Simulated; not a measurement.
Tl (SMILES [Tl]), doublet (core potentials on Tl); the program with BLYP/def2-SVP.

Starting point, a job that works:

The program was given this input:
Input:
```yaml
crystal:
  periodic: [false, false, false]
  atoms:
    - {symbol: Tl, position_ang: [0.00000000, 0.00000000, 0.00000000]}
basis:
  gaussian:
    orbitals: def2-SVP
hamiltonian:
  xc: blyp
magnetization: {spin_polarized: true, initial_magnetization: 1}
```

It converges to -172.48031 Eh.

Edit:
```diff
 magnetization: {spin_polarized: true, initial_magnetization: 1}
+kpoints:
+  mp_grid: {grid: [1, 1, 1]}
```

Task: What happens when this is run?

Result: A plane-wave key was typed in a Gaussian-basis run. The program stops before any SCF cycle: `Error: invalid value for 'basis.gaussian': such a run doesn't read kpoints; remove what it names`.

Edit:
```diff
   xc: blyp
-magnetization: {spin_polarized: true, initial_magnetization: 1}
```

Task: Predict the outcome of the edited job.

Result: The magnetization block was left out for an open shell. The run ends without an error, but with the result of another method (restricted open-shell): -172.48009 Eh against -172.48031 Eh for the correct input (0.141 kcal/mol).

Edit:
```diff
   xc: blyp
-magnetization: {spin_polarized: true, initial_magnetization: 1}
+magnetization: {spin_polarized: true, initial_magnetization: 2}
```

Task: Predict the outcome of the edited job.

Result: initial_magnetization was given the multiplicity, not the unpaired electrons. The program stops before any SCF cycle: `Error: a molecule whose nuclei and cores have a total charge of 21 cannot have a net charge of 0 together with 2 unpaired electrons`.

Edit:
```diff
   xc: blyp
-magnetization: {spin_polarized: true, initial_magnetization: 1}
+magnetization: {spin_polarized: true, initial_magnetization: 3}
```

Task: What happens when this is run?

Result: 3 unpaired electrons were typed, another state of the same parity. The run ends without an error, but with the wrong result: -172.24276 Eh against -172.48031 Eh for the correct input (149.1 kcal/mol). Signs: <S^2> 3.75 in place of 0.75.
